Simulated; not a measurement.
Species: Ac XXVI. Configuration: [Kr] 4d10 4f14 5s2 5p2.

All-electron calculation, scalar-relativistic Kohn-Sham, PBE, spin-unpolarised, spherical densities, point nucleus. Program: a radial shooting solver on a logarithmic mesh with Libxc functionals.

Energy parts (hartree):
| part | energy |
|---|---|
| total | -25449.9708 |
| kinetic | 29609.9963 |
| electron-nucleus | -62635.2640 |
| Hartree | 7995.9366 |
| exchange-correlation | -420.6398 |

Orbitals (lengths in bohr, moments of r in powers of bohr):
\begin{tabular}{lrrr}
orbital & occ. & eigenvalue (hartree) & <r^2> \\ \hline
1s & 2 & -3960.641 & 0.0002866 \\
2s & 2 & -750.3219 & 0.004301 \\
2p & 6 & -633.5700 & 0.003788 \\
3s & 2 & -204.1959 & 0.02752 \\
3p & 6 & -171.4948 & 0.02918 \\
3d & 10 & -141.8362 & 0.02422 \\
4s & 2 & -67.35716 & 0.1270 \\
4p & 6 & -56.58524 & 0.1464 \\
4d & 10 & -45.30551 & 0.1586 \\
4f & 14 & -33.19681 & 0.1560 \\
5s & 2 & -30.05483 & 0.4879 \\
5p & 2 & -26.27906 & 0.5758 \\
\end{tabular}

The highest occupied level is 5p at -715.09 eV. Summed over all electrons, <r^2> = 7.533 bohr^2, which gives a Langevin (diamagnetic) susceptibility term of -5.97 x 10^-6 cm^3/mol.

Timing: the calculation behind this took 0.15 s of wall time on one thread (processor not recorded).
